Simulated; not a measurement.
The nuclear charge of neutral francium is varied continuously with 87 electrons held in [Rn] 7s1. All-electron calculation, scalar-relativistic Kohn-Sham, PBE, spin-polarised, spherical densities, point nucleus; open shells are filled with parallel spins first (spin-orbit coupling, left out, can overturn this in heavy ions). Program: a radial shooting solver on a logarithmic mesh with Libxc functionals. By the Hellmann-Feynman theorem dE/dZ = E(electron-nucleus)/Z, the electronic potential at the nucleus. The scalar-relativistic energy here is not variational (the density holds large components alone), so the two differ by a part that grows with Z.

Z,E (hartree),E(electron-nucleus)/Z (hartree),HOMO,e(HOMO) (eV),<r> HOMO (bohr)
86.8,-24117.1255,-698.070,7s,-1.454,5.894
86.9,-24187.7977,-699.380,7s,-1.893,5.652
87,-24258.6047,-700.690,7s,-2.356,5.446
87.1,-24329.5467,-702.001,7s,-2.840,5.268
87.2,-24400.6237,-703.313,7s,-3.345,5.111
87.3,-24471.8358,-704.626,7s,-3.868,4.971
87.4,-24543.1833,-705.941,7s,-4.409,4.845
87.5,-24614.6662,-707.256,7s,-4.967,4.730
87.6,-24686.2846,-708.573,7s,-5.541,4.625
87.7,-24758.0387,-709.891,7s,-6.130,4.528
87.8,-24829.9286,-711.210,7s,-6.733,4.438
87.9,-24901.9545,-712.530,7s,-7.351,4.354
88,-24974.1165,-713.852,7s,-7.983,4.276

The central difference of E at Z = 87 is -708.745 hartree, to compare with the third column; the second derivative is -13.5 hartree.

Timing: 13 timed runs behind this took 0.26 to 0.29 s of wall time each (median 0.27 s), on one thread (processor not recorded).
